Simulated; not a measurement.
Program: an electronic-structure code.

input.yaml

```yaml
crystal:
  periodic: [false, false, false]
  atoms:
    - { symbol: B, position_ang: [-0.025728, -0.001192, 0.159711] }
    - { symbol: F, position_ang: [-0.231783, -0.72989, 1.289164] }
    - { symbol: F, position_ang: [1.257464, -0.014388, -0.289916] }
    - { symbol: H, position_ang: [-0.912776, 0.031129, -0.66192] }
    - { symbol: O, position_ang: [-0.057507, 1.619469, 0.863191] }
    - { symbol: H, position_ang: [0.852192, 1.935349, 0.750892] }
    - { symbol: H, position_ang: [-0.168864, 1.456123, 1.812277] }
magnetization:
  spin_polarized: true
  initial_magnetization: 1
basis:
  gaussian: { orbitals: def2-SVP }
hamiltonian:
  xc: pbe0
  dispersion: d4
neb:
  order_check: false
  images: 7
  f_tol: 0.03
  max_iterations: 8
  final_atoms:
    - { symbol: B, position_ang: [0.26424583, 0.46040428, -0.37121264] }
    - { symbol: F, position_ang: [-0.8897987, -0.10164669, 2.57176676] }
    - { symbol: F, position_ang: [1.36384577, 0.38268893, -1.10429305] }
    - { symbol: H, position_ang: [-0.68863611, -0.22870603, -0.60687819] }
    - { symbol: O, position_ang: [0.21860281, 1.34776915, 0.65372983] }
    - { symbol: H, position_ang: [1.03463284, 1.85367148, 0.76426727] }
    - { symbol: H, position_ang: [-0.58989443, 0.58241888, 2.01601903] }
  initial_path:
    images:
      - { positions_ang: [[-0.025728, -0.001192, 0.159711], [-0.231783, -0.72989, 1.289164], [1.257464, -0.014388, -0.289916], [-0.912776, 0.031129, -0.66192], [-0.057507, 1.619469, 0.863191], [0.852192, 1.935349, 0.750892], [-0.168864, 1.456123, 1.812277]] }
      - { positions_ang: [[-0.01264997, -0.00358318, 0.12171716], [-0.20380568, -0.53896692, 1.38454906], [1.24868625, -0.02797388, -0.35448451], [-0.92134089, 0.02578576, -0.66545915], [-0.01403546, 1.61968599, 0.77574795], [0.74738635, 1.86630697, 0.93111456], [-0.13124261, 1.35534526, 1.73021393]] }
      - { positions_ang: [[0.00042807, -0.00597436, 0.08372332], [-0.17582836, -0.34804384, 1.47993412], [1.2399085, -0.04155977, -0.41905302], [-0.92990578, 0.02044252, -0.6689983], [0.02943608, 1.61990298, 0.6883049], [0.64258071, 1.79726494, 1.11133711], [-0.09362122, 1.25456751, 1.64815085]] }
      - { positions_ang: [[0.0135061, -0.00836553, 0.04572948], [-0.14785104, -0.15712076, 1.57531919], [1.23113075, -0.05514565, -0.48362153], [-0.93847067, 0.01509929, -0.67253744], [0.07290762, 1.62011998, 0.60086185], [0.53777506, 1.72822291, 1.29155967], [-0.05599982, 1.15378977, 1.56608778]] }
      - { positions_ang: [[0.02658414, -0.01075671, 0.00773564], [-0.11987371, 0.03380232, 1.67070425], [1.22235299, -0.06873153, -0.54819004], [-0.94703556, 0.00975605, -0.67607659], [0.11637915, 1.62033697, 0.51341881], [0.43296942, 1.65918088, 1.47178223], [-0.01837843, 1.05301203, 1.48402471]] }
      - { positions_ang: [[0.08599956, 0.10703354, -0.08700143], [-0.31235496, -5.993e-05, 1.89596988], [1.25772619, 0.04412358, -0.68721579], [-0.8824357, -0.04985947, -0.65877699], [0.14193507, 1.55219501, 0.54849656], [0.58338527, 1.70780353, 1.29490349], [-0.16125743, 0.93536374, 1.61702329]] }
      - { positions_ang: [[0.14541498, 0.22482378, -0.1817385], [-0.50483621, -0.03392218, 2.1212355], [1.29309938, 0.1569787, -0.82624155], [-0.81783584, -0.10947499, -0.64147739], [0.16749098, 1.48405306, 0.58357432], [0.73380113, 1.75642618, 1.11802475], [-0.30413643, 0.81771546, 1.75002187]] }
      - { positions_ang: [[0.20483041, 0.34261403, -0.27647557], [-0.69731745, -0.06778443, 2.34650113], [1.32847257, 0.26983381, -0.9652673], [-0.75323597, -0.16909051, -0.62417779], [0.1930469, 1.41591111, 0.61865207], [0.88421698, 1.80504883, 0.94114601], [-0.44701543, 0.70006717, 1.88302045]] }
      - { positions_ang: [[0.26424583, 0.46040428, -0.37121264], [-0.8897987, -0.10164669, 2.57176676], [1.36384577, 0.38268893, -1.10429305], [-0.68863611, -0.22870603, -0.60687819], [0.21860281, 1.34776915, 0.65372983], [1.03463284, 1.85367148, 0.76426727], [-0.58989443, 0.58241888, 2.01601903]] }
```

Launched with:

```bash
$ dft run input.yaml --threads 1 --pin off --max-ram 2048MiB --backend cpu --events-out ev --progress --plain --runs-dir out
```

Q: What does the program answer?

A: The input was rejected before any iteration.

```
Error: a molecule whose nuclei and cores have a total charge of 34 cannot have a net charge of 0 together with 1 unpaired electrons
```

The PBE0-D4/def2-SVP path search behind this (7 atoms in its input) lasted 0.03 s of wall time on one thread of Arm Neoverse V1. The host was shared with other jobs. The program was a development build.
